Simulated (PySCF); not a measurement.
C3H5, charge +1, singlet, at a GFN2-xTB geometry (a state made from the parent by changing its charge); PySCF with CCSD/6-31G.

Input for PySCF:
```python
from pyscf import gto, scf, cc

mol = gto.M(
    atom='''
C     1.336129   -0.092152    0.221863
C     0.099879   -0.009143    0.014878
C    -1.262775    0.073359   -0.214532
H     1.854680   -1.016558    0.466143
H     2.036229    0.737933    0.185093
H    -1.530361    1.143100   -0.232906
H    -1.560382   -0.358419   -1.174212
H    -1.839570   -0.338437    0.622630
''',
    basis='6-31g',
    charge=1,
    spin=0,
    verbose=4,
)

mf = scf.RHF(mol)
mf.kernel()

mycc = cc.CCSD(mf)
mycc.kernel()
print('E(CCSD) = %.10f' % mycc.e_tot)
```

**Question.** Write the output that PySCF gives for this input, abridged.

**Answer.** 
```
PySCF version 2.14.0

[INPUT] verbose = 4
[INPUT] num. atoms = 8
[INPUT] num. electrons = 22
[INPUT] charge = 1
[INPUT] spin (= nelec alpha-beta = 2S) = 0
[INPUT] symmetry False subgroup None
[INPUT] Mole.unit = angstrom
[INPUT] Symbol           X                Y                Z      unit          X                Y                Z       unit  Magmom
[INPUT]  1 C      1.336129000000  -0.092152000000   0.221863000000 AA    2.524917877089  -0.174142041831   0.419260307174 Bohr   0.0
[INPUT]  2 C      0.099879000000  -0.009143000000   0.014878000000 AA    0.188743955595  -0.017277765957   0.028115345281 Bohr   0.0
[INPUT]  3 C     -1.262775000000   0.073359000000  -0.214532000000 AA   -2.386298906948   0.138628418772  -0.405406724955 Bohr   0.0
[INPUT]  4 H      1.854680000000  -1.016558000000   0.466143000000 AA    3.504837248708  -1.921016209736   0.880882604883 Bohr   0.0
[INPUT]  5 H      2.036229000000   0.737933000000   0.185093000000 AA    3.847915136897   1.394491268279   0.349775077574 Bohr   0.0
[INPUT]  6 H     -1.530361000000   1.143100000000  -0.232906000000 AA   -2.891963161716   2.160145932990  -0.440128552768 Bohr   0.0
[INPUT]  7 H     -1.560382000000  -0.358419000000  -1.174212000000 AA   -2.948694629701  -0.677313747840  -2.218939092178 Bohr   0.0
[INPUT]  8 H     -1.839570000000  -0.338437000000   0.622630000000 AA   -3.476283486966  -0.639553240419   1.176600176938 Bohr   0.0

nuclear repulsion = 65.2351545997981
number of shells = 25
number of NR pGTOs = 86
number of NR cGTOs = 37
basis = 6-31g
ecp = {}

******** <class 'pyscf.scf.hf.RHF'> ********
method = RHF
initial guess = minao
damping factor = 0
level_shift factor = 0
DIIS = <class 'pyscf.scf.diis.CDIIS'>
diis_start_cycle = 1
diis_space = 8
diis_damp = 0
SCF conv_tol = 1e-09
SCF conv_tol_grad = None
SCF max_cycles = 50
direct_scf = True
direct_scf_tol = 1e-13
Set gradient conv threshold to 3.16228e-05
Initial guess from minao.
init E= -116.990201737553
  HOMO = -0.270828751903717  LUMO = -0.0475307734886281  gap/eV = 6.07625
cycle= 1 E= -116.047106556475  delta_E= 0.943  |g|= 0.442  |ddm|= 2.34
  HOMO = -0.717697365109281  LUMO = -0.27779808880135  gap/eV = 11.97027
cycle= 2 E= -116.108117833981  delta_E= -0.061  |g|= 0.199  |ddm|= 0.914
  HOMO = -0.662293599227755  LUMO = -0.194872834319491  gap/eV = 12.71917
cycle= 3 E= -116.119349816218  delta_E= -0.0112  |g|= 0.0564  |ddm|= 0.195
  HOMO = -0.656909107214332  LUMO = -0.189789564183736  gap/eV = 12.71097
cycle= 4 E= -116.120936778568  delta_E= -0.00159  |g|= 0.0217  |ddm|= 0.118
  HOMO = -0.6612946581861  LUMO = -0.189823369723209  gap/eV = 12.82939
cycle= 5 E= -116.121198892992  delta_E= -0.000262  |g|= 0.00787  |ddm|= 0.0283
  HOMO = -0.661081778397278  LUMO = -0.18801455644375  gap/eV = 12.87281
cycle= 6 E= -116.121276296678  delta_E= -7.74e-05  |g|= 0.00152  |ddm|= 0.0222
  HOMO = -0.661114547355012  LUMO = -0.187734107084502  gap/eV = 12.88134
cycle= 7 E= -116.121278221048  delta_E= -1.92e-06  |g|= 0.000279  |ddm|= 0.00377
  HOMO = -0.661091906579917  LUMO = -0.187706863889622  gap/eV = 12.88146
cycle= 8 E= -116.121278257571  delta_E= -3.65e-08  |g|= 8.45e-05  |ddm|= 0.000437
  HOMO = -0.661095790440976  LUMO = -0.187710933671136  gap/eV = 12.88146
cycle= 9 E= -116.121278261869  delta_E= -4.3e-09  |g|= 2.08e-05  |ddm|= 0.000158
  HOMO = -0.661093803453199  LUMO = -0.187708960538575  gap/eV = 12.88146
cycle= 10 E= -116.121278262145  delta_E= -2.76e-10  |g|= 2.58e-06  |ddm|= 7.55e-05
  HOMO = -0.661093869464834  LUMO = -0.187709205578587  gap/eV = 12.88145
Extra cycle  E= -116.12127826215  delta_E= -5.06e-12  |g|= 1.14e-06  |ddm|= 6.44e-06
converged SCF energy = -116.12127826215

******** <class 'pyscf.cc.ccsd.CCSD'> ********
CC2 = 0
CCSD nocc = 11, nmo = 37
max_cycle = 50
direct = 0
conv_tol = 1e-07
conv_tol_normt = 1e-05
diis_space = 6
diis_start_cycle = 0
diis_start_energy_diff = 1e+09
Init t2, MP2 energy = -116.37126446324  E_corr(MP2) -0.249986201090386
Init E_corr(CCSD) = -0.249986201091144
cycle = 1  E_corr(CCSD) = -0.269806827440075  dE = -0.0198206263  norm(t1,t2) = 0.0600667
cycle = 2  E_corr(CCSD) = -0.279706436787536  dE = -0.00989960935  norm(t1,t2) = 0.0235182
cycle = 3  E_corr(CCSD) = -0.283833081545548  dE = -0.00412664476  norm(t1,t2) = 0.0123584
cycle = 4  E_corr(CCSD) = -0.285399384752367  dE = -0.00156630321  norm(t1,t2) = 0.00394535
cycle = 5  E_corr(CCSD) = -0.285154498138224  dE = 0.000244886614  norm(t1,t2) = 0.00114459
cycle = 6  E_corr(CCSD) = -0.285143078021433  dE = 1.14201168e-05  norm(t1,t2) = 0.000255261
cycle = 7  E_corr(CCSD) = -0.285145047431811  dE = -1.96941038e-06  norm(t1,t2) = 0.000103223
cycle = 8  E_corr(CCSD) = -0.285145181986281  dE = -1.3455447e-07  norm(t1,t2) = 3.61318e-05
cycle = 9  E_corr(CCSD) = -0.285144680439235  dE = 5.01547045e-07  norm(t1,t2) = 1.3274e-05
cycle = 10  E_corr(CCSD) = -0.285144892263903  dE = -2.11824667e-07  norm(t1,t2) = 4.2023e-06
cycle = 11  E_corr(CCSD) = -0.285144833199175  dE = 5.90647276e-08  norm(t1,t2) = 1.59426e-06
CCSD converged
E(CCSD) = -116.4064230953491  E_corr = -0.2851448331991753
E(CCSD) = -116.4064230953
```
